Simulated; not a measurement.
Values are calculated unless marked as measured or tabulated.
The einsteinium ion Es80+, 19 electrons, occupied as [Ne] 3s2 3p5.5 3d1 4s0.5 (fractional occupations, a model configuration). Level of theory: Dirac Kohn-Sham, PBEsol, spin-unpolarised, spherical densities, finite nucleus; open shells fill j = l - 1/2 first; Fermi nuclear charge, rms radius 5.85 fm (estimated from 0.836 A^(1/3) + 0.57 fm) (a radial shooting solver on a logarithmic mesh with Libxc functionals).

Normalised radial functions P(r) = r R(r) (large component), r in bohr:

```
   r/bohr * 2p1/2, o 4p1/2 (the largest magnitude, 4.53, reaches the edge; | marks zero, & curves that meet)
0.0009054                             |o*
 0.001021                             |o*
 0.001142                             |o*
 0.001287                             |o*
  0.00144                             |o*
 0.001624                             |o *
 0.001816                             |o *
 0.002048                             |o *
  0.00229                             |o  *
 0.002582                             |o  *
 0.002888                             | o  *
 0.003256                             | o  *
 0.003642                             | o   *
 0.004107                             | o   *
 0.004593                             | o    *
 0.005179                             |  o    *
 0.005793                             |  o     *
 0.006479                             |  o      *
 0.007306                             |   o      *
 0.008171                             |   o       *
 0.009213                             |    o        *
  0.01031                             |    o         *
  0.01162                             |    o           *
    0.013                             |     o           *
  0.01465                             |     o             *
  0.01639                             |      o              *
  0.01848                             |      o               *
  0.02067                             |      o                 *
   0.0233                             |      o                  *
  0.02607                             |     o                    *
  0.02939                             |     o                    *
  0.03287                             |    o                     *
  0.03706                             |  o                      *
  0.04146                             | o                      *
  0.04674                             o                      *
  0.05228                          o  |                    *
  0.05895                        o    |                 *
  0.06593                      o      |              *
  0.07375                    o        |            *
  0.08315                    o        |         *
    0.093                    o        |      *
   0.1049                     o       |    *
   0.1173                        o    |  *
   0.1322                            o| *
   0.1479                             |* o
   0.1668                             *       o
   0.1865                             *          o
   0.2103                             *             o
   0.2352                             *              o
   0.2652                             *             o
   0.2967                             *          o
   0.3345                             *        o
   0.3741                             *     o
   0.4218                             *  o
   0.4718                             * o
    0.532                             *o
    0.595                             &
   0.6709                             &
   0.7504                             &
```

2p1/2: eigenvalue -32930 eV, 0 radial nodes, <r> = 0.0400 bohr, 90 % of the charge inside 0.0683 bohr. 4p1/2 (empty): eigenvalue -6715.5 eV, 2 radial nodes at r = 0.0456, 0.136 bohr, <r> = 0.231 bohr, 90 % of the charge inside 0.332 bohr.

Time and hardware: the calculation behind this took 0.1 s of wall time on one thread (processor not recorded).
